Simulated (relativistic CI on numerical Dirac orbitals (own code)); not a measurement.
# Crystal-field levels of Md⁴⁺, 5f11

Calculated by Dirac-Coulomb-Breit CI, orbitals from a KLI potential per configuration, model QED (radiative potential, 1s self-energy scaled to tabulated hydrogen-like ionisation energies), valence Slater integrals scaled by 0.7, one configuration in a parametric crystal field (own radial code).

Field parameters in Wybourne normalisation; cubic f-shell fields have B⁴₄ = √(5/14) B⁴₀ and B⁶₄ = −√(7/2) B⁶₀. The field is a parameter set, without covalency.

S and J are read from ⟨S²⟩ = S(S + 1) and ⟨J²⟩ = J(J + 1) of each level; they are not fictitious spins.

D3d, B20 = 550, B40 = -4130, B43 = 5740, B60 = 960, B63 = 160, B66 = 1550 cm⁻¹, the lowest 10 levels:

```tsv
E (cm⁻¹)	Degeneracy	Irrep	S	J
0.0	2	Γ4	1.39	7.48
117	2	Γ5+Γ6	1.39	7.48
353	2	Γ4	1.40	7.48
411	2	Γ5+Γ6	1.39	7.46
511	2	Γ4	1.40	7.48
1487	2	Γ4	1.40	7.47
1495	2	Γ5+Γ6	1.39	7.46
1528	2	Γ4	1.40	7.47
8548	2	Γ5+Γ6	0.99	4.58
8559	2	Γ4	0.99	4.60
```

Principal g values of the ground doublet: 1.75, 8.97, 8.97.

Oh, B40 = 5220, B60 = 1630 cm⁻¹, the lowest 10 levels:

```
E (cm⁻¹)  Degeneracy  Irrep     S     J
     0.0           2     Γ7  1.40  7.49
     251           4     Γ8  1.40  7.49
     537           4     Γ8  1.39  7.48
    1242           2     Γ6  1.40  7.49
    1614           4     Γ8  1.39  7.45
    8559           4     Γ8  0.99  4.59
    8699           2     Γ6  0.97  4.51
    9031           4     Γ8  1.00  4.50
   10477           4     Γ8  1.03  5.41
   10726           2     Γ7  1.02  5.51
```

Principal g values of the ground doublet: 6.74, 6.74, 6.74.

D3d, B20 = -1200, B40 = -1110, B43 = -4610, B60 = 1990, B63 = -1150, B66 = 1960 cm⁻¹, the lowest 16 levels:

```csv
E (cm⁻¹),Degeneracy,Irrep,S,J
0.0,2,Γ4,1.40,7.49
195,2,Γ5+Γ6,1.40,7.48
306,2,Γ4,1.40,7.49
499,2,Γ4,1.40,7.49
617,2,Γ5+Γ6,1.40,7.48
1222,2,Γ4,1.40,7.49
1451,2,Γ5+Γ6,1.39,7.46
1525,2,Γ4,1.39,7.46
8450,2,Γ4,0.99,4.57
8611,2,Γ5+Γ6,0.99,4.56
8722,2,Γ4,0.98,4.53
8860,2,Γ4,1.00,4.52
9096,2,Γ5+Γ6,1.00,4.52
10501,2,Γ4,1.02,5.40
10517,2,Γ5+Γ6,1.03,5.46
10743,2,Γ4,1.02,5.50
```

Principal g values of the ground doublet: 4.48, 4.48, 10.87.

D3h, B20 = 2700, B40 = 720, B60 = -1080, B66 = 2100 cm⁻¹, the lowest 16 levels:

| E (cm⁻¹) | Degeneracy | S | J |
| --- | --- | --- | --- |
| 0.0 | 2 | 1.40 | 7.50 |
| 143 | 2 | 1.40 | 7.49 |
| 351 | 2 | 1.40 | 7.49 |
| 781 | 2 | 1.39 | 7.50 |
| 830 | 2 | 1.39 | 7.50 |
| 927 | 2 | 1.40 | 7.50 |
| 1113 | 2 | 1.40 | 7.50 |
| 1194 | 2 | 1.40 | 7.50 |
| 8215 | 2 | 0.99 | 4.52 |
| 8292 | 2 | 0.98 | 4.57 |
| 8811 | 2 | 1.00 | 4.52 |
| 8879 | 2 | 0.99 | 4.51 |
| 9026 | 2 | 0.99 | 4.51 |
| 10913 | 2 | 1.01 | 5.51 |
| 10970 | 2 | 1.01 | 5.50 |
| 10984 | 2 | 1.01 | 5.50 |

Principal g values of the ground doublet: 1.44, 8.78, 8.78.

D3d, B20 = 1630, B40 = -6450, B43 = -4820, B60 = -1940, B63 = -2340, B66 = 880 cm⁻¹, the lowest 10 levels:

```
E (cm⁻¹)  Degeneracy  Irrep     S     J
     0.0           2  Γ5+Γ6  1.40  7.48
     321           2     Γ4  1.40  7.47
     486           2  Γ5+Γ6  1.39  7.46
     498           2     Γ4  1.39  7.46
     568           2     Γ4  1.39  7.47
    1646           2  Γ5+Γ6  1.39  7.45
    1881           2     Γ4  1.40  7.49
    2077           2     Γ4  1.39  7.47
    8394           2  Γ5+Γ6  0.99  4.62
    8768           2     Γ4  0.98  4.51
```

Principal g values of the ground doublet: 0.00, 0.00, 15.38.

The next free-ion level lies 8051 cm⁻¹ above the lowest; the field splits the ground level into components whose J stays near 15/2 as long as their spread is small against that gap.

Levels of this model without a field, named by their leading LS term (the scale mimics covalency, so terms lie below those of the real free ion): ⁴I°15/2 0, ²G°9/2 8051, ²H°11/2 10327, ²P°3/2 12895, ⁴I°13/2 14897, ²D°5/2 20556, ²H°9/2 21862, ⁴F°7/2 23970 cm⁻¹.
